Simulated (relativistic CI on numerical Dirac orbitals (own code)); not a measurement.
# What each ingredient does to the levels of Bk LXXV

Base calculation: Dirac-Coulomb-Breit CI, separate exchange-only KLI orbitals for each configuration, QED by a radiative potential, unscaled Slater integrals.

CI space (outside the closed core [Ne]): 3s2 3p6 3d5, 3s2 3p5 3d6, 3s2 3p4 3d7, 3s 3p6 3d6, 3p6 3d7, 3s 3p5 3d7, 3s2 3p6 3d4 4s, 3s2 3p6 3d4 4p, 3s2 3p4 3d6 4s, 3s2 3p6 3d4 4d, 3s2 3p5 3d5 4s, 3s2 3p4 3d6 4p, 3s2 3p6 3d4 4f, 3s2 3p5 3d5 4p, 3s 3p5 3d6 4s, 3s2 3p6 3d3 4s2, 3s 3p5 3d6 4p, 3s2 3p6 3d3 4s 4p, 3s 3p6 3d5 4s, 3s2 3p5 3d4 4s2. Levels of other configurations are missing.

Variants: (1) only the first 3 configurations. Shifts of the energy above 3s2 3p6 3d5 2D_5/2, in eV, for the lowest level and the first level of each name with at least 55 % of one term (blank where a level changes its place among those of its configuration and J or its character, or is not in the variant):

| Level | Base | Δ(1) |
| --- | --- | --- |
| 3s2 3p6 3d5 2D_5/2 | 0.000 | 0.000 |
| 3s2 3p6 3d5 2D_3/2 | 303.873 | -0.033 |
| 3s2 3p6 3d5 4G_9/2 | 502.888 | -0.385 |
| 3s2 3p6 3d5 2I_13/2 | 505.135 | -0.657 |
| 3s2 3p6 3d5 4D_1/2 | 512.928 | -0.122 |
| 3s2 3p6 3d5 2G_7/2 | 524.566 | -0.151 |
| 3s2 3p6 3d5 4F_5/2 | 529.362 | -0.276 |
| 3s2 3p6 3d5 2P_3/2 | 573.872 | +0.104 |
| 3s2 3p5 3d6 4H°_13/2 | 945.489 | -0.442 |
| 3s2 3p5 3d6 4I°_15/2 | 955.708 | -0.664 |

At this charge energies of transitions that change n are usually good to better than 1 %, and those within a shell (Δn = 0) to a few per cent.

Ionisation energy from the two ground configurations alone: base 9421.24 eV. The NIST ASD value (theoretical) is 9420 eV.

LS names give the leading component of a level, which can be under half, so a name can repeat, a term be missing and a line seem to break the LS rules.

Of two timed runs behind this, the shorter took 0.35 s of wall time and the longer 26 s, on one thread (processor not recorded).
